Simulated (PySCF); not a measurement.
Cost against size for one kind of job: GIAO PBE0/pcSseg-1 NMR shielding, non-relativistic, gas phase (PySCF); work: shieldings, charges and field gradients. Hardware: one thread of an Arm Neoverse N1, shared host. Times come from a shared host and carry two figures at best. Peak memory is the resident size of the whole Python process, interpreter and libraries included.

| species (SMILES) | atoms | electrons | basis functions | SCF cycles | wall time | peak memory |
| --- | --- | --- | --- | --- | --- | --- |
| BOB(OB)OC | 14 | 52 | 154 | 14 | 25 s | 0.72 GiB |
| CC(=S)[SiH2]B(F)F | 12 | 70 | 158 | 14 | 40 s | 0.72 GiB |
| C=C(C)[SiH](C)C | 18 | 56 | 169 | 12 | 41 s | 0.77 GiB |
| C/C=C(/C)C[SiH3] | 18 | 56 | 169 | 13 | ? | ? |
| C[BH2-][N+](C)(C)[SiH3] | 20 | 58 | 179 | 12 | 51 s | 0.83 GiB |
| C[BH2-][NH2+]C[SiH2]C | 20 | 58 | 179 | 12 | 49 s | 0.82 GiB |
| [NH3+][BH2-]CCC[SiH3] | 20 | 58 | 179 | 12 | 50 s | 0.83 GiB |
| CC(C)(C)CCN | 22 | 58 | 194 | 12 | ? | ? |
| O=CCC[CH2][AlH-]1[Cl+][AlH2-][Cl+]1 | 19 | 102 | 231 | 14 | 94 s | 1.1 GiB |
| CC(C)[C@@H]([SiH3])[SiH2]B(Cl)Cl | 22 | 104 | 246 | 12 | 1.9 min | 1.1 GiB |

Q: Estimate the withheld figures.

A: `C/C=C(/C)C[SiH3]`: 44 s, 0.77 GiB; `CC(C)(C)CCN`: 50 s, 0.87 GiB.

Q: Which species took longest, and how many times the shortest run?

A: `CC(C)[C@@H]([SiH3])[SiH2]B(Cl)Cl`, at 1.9 min: about 4.6 times the shortest (25 s).
